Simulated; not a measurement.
Values are calculated unless marked as measured or tabulated.
Species: Es2+. Configuration: [Rn] 5f9 7p2 (not the ground configuration). Code: a radial shooting solver on a logarithmic mesh with Libxc functionals. Model: scalar-relativistic Kohn-Sham, PBE, spin-polarised, spherical densities, point nucleus; open shells are filled with parallel spins first (spin-orbit coupling, left out, can overturn this in heavy ions).

Local quantities along the radius. ELF = 1/(1 + alpha^2) is the electron localisation function; alpha = (tau - tau_W)/tau_unif compares the Pauli kinetic energy density with that of the uniform gas (summed over spins). tau is taken from the large components.

r (bohr)    ELF    alpha
0.00132   0.999  0.02327
0.001537  0.999  0.02608
0.001804  0.999  0.02981
0.002117  0.999  0.03463
0.002484  0.998  0.04100
0.002915  0.998  0.04958
0.003421  0.996  0.06145
0.004015  0.994  0.07829
0.004711  0.990   0.1029
0.005529  0.981   0.1398
0.006488  0.963   0.1968
0.007614  0.924   0.2865
0.008935  0.845   0.4284
0.0104    0.715   0.6320
0.01221   0.539   0.9243
0.01432   0.396    1.236
0.01681   0.335    1.408
0.01973   0.367    1.314
0.02315   0.479    1.042
0.02717   0.621   0.7810
0.03188   0.721   0.6228
0.03741   0.747   0.5814
0.0439    0.691   0.6682
0.05152   0.544   0.9147
0.06046   0.388    1.256
0.07095   0.357    1.343
0.0826    0.469    1.065
0.09693   0.633   0.7613
0.1137    0.702   0.6517
0.1335    0.624   0.7764
0.1566    0.415    1.187
0.1838    0.319    1.461
0.2157    0.467    1.069
0.2531    0.664   0.7117
0.2971    0.711   0.6382
0.3486    0.593   0.8277
0.4091    0.363    1.324
0.4801    0.314    1.476
0.5634    0.514   0.9727
0.6559    0.637   0.7548
0.7697    0.591   0.8312
0.9032    0.483    1.035
1.06      0.445    1.118
1.244     0.502   0.9951
1.46      0.563   0.8808
1.713     0.523   0.9556
2.01      0.310    1.493
2.359     0.091    3.169
2.768     0.079    3.417
3.249     0.344    1.381
3.812     0.642   0.7470
4.438     0.659   0.7201
5.208     0.505   0.9910
6.112     0.244    1.762
7.172     0.058    4.038
8.417     0.006    12.43
9.877     0.000    53.46

On this mesh the ELF has minima near r = 0.017, 0.071, 0.18, 0.48, 1.1, 2.8 bohr, which separate the shells, and maxima near 0.037 (0.75), 0.11 (0.70), 0.30 (0.71), 0.66 (0.64), 1.5 (0.56), 4.4 (0.66).

Self-consistent cycle (total energy in hartree, residual of the potential): 1: -33813.37611, 2e+01; 2: -33828.56134, 1e+01; 3: -33830.03141, 2e+00; 4: -33829.37551, 4e-01; 5: -33829.41672, 7e-02; 6: -33829.42510, 5e-02; 7: -33829.42662, 5e-03; 8: -33829.42663, 4e-04; 9: -33829.42664, 3e-04; 10: -33829.42664, 6e-05; 11: -33829.42664, 4e-06; 12: -33829.42664, 2e-06; 13: -33829.42664, 4e-08; 14: -33829.42664, 1e-08.

The run behind this took 0.54 s of wall time on one thread (processor not recorded).
